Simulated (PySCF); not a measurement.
Start geometry of 5-methyl-1-hexyne, `C(#C)CCC(C)C` from GFN2-xTB (Å):
```
atom  x, y, z in Å
C1     3.058   -0.504    0.692
C2     2.287    0.392    0.505
C3     1.344    1.464    0.261
C4     0.209    1.023   -0.671
C5    -0.606   -0.161   -0.139
C6    -1.587   -0.628   -1.213
C7    -1.364    0.199    1.137
H8     3.736   -1.286    0.860
H9     0.938    1.807    1.217
H10    1.879    2.303   -0.196
H11    0.644    0.741   -1.633
H12   -0.456    1.873   -0.840
H13    0.087   -0.980    0.085
H14   -2.289    0.168   -1.457
H15   -1.059   -0.910   -2.121
H16   -2.153   -1.489   -0.866
H17   -1.982    1.082    0.978
H18   -0.680    0.394    1.959
H19   -2.014   -0.622    1.433
```

**Question.** What comes out of this run: PySCF 2.14.0, PBE0-D3(BJ)/def2-SVP geometry optimisation, gas phase?

**Answer.** 
```
atom  x, y, z in Å
C1     3.0541   -0.4523    0.8711
C2     2.2900    0.4459    0.5931
C3     1.3589    1.5167    0.2587
C4     0.2206    1.0815   -0.6707
C5    -0.6396   -0.0740   -0.1576
C6    -1.6878   -0.4495   -1.1990
C7    -1.2893    0.2346    1.1867
H8     3.7354   -1.2450    1.1177
H9     0.9484    1.9325    1.1945
H10    1.9194    2.3409   -0.2138
H11    0.6504    0.7985   -1.6460
H12   -0.4227    1.9599   -0.8568
H13    0.0294   -0.9426   -0.0176
H14   -2.3838    0.3875   -1.3774
H15   -1.2233   -0.7073   -2.1637
H16   -2.2860   -1.3140   -0.8721
H17   -1.9307    1.1301    1.1206
H18   -0.5436    0.4084    1.9772
H19   -1.9228   -0.6028    1.5174
```

The energy falls by 7.2 kJ/mol over 7 energy and gradient evaluations, the largest force component goes from 0.0203 to 3.4e-04 Eh/bohr, and the atoms move by 0.121 Å rms after alignment. The bond that changes most is C1–H8 (terminal alkyne carbon to alkyne hydrogen), which lengthens by 0.025 Å. Bonds longer at the end by more than 0.005 Å: 14 of 18; shorter: 0. Among the angles that change most is H9–C3–H10, from 107.9° to 105.7°. Rotational constants go from 4312, 1450, 1431 to 4360, 1425, 1397 MHz. The orientation of the end geometry is arbitrary; only internal coordinates are fixed.

The run used 158 basis functions and 47 SCF cycles in all. On one thread, Intel Xeon 6975P-C (x86_64), shared host, this took 49 s and 0.66 GiB of memory at its peak.

Not checked by PBE0-D3(BJ)/def2-SVP frequencies. The numbers are those of one conformer.
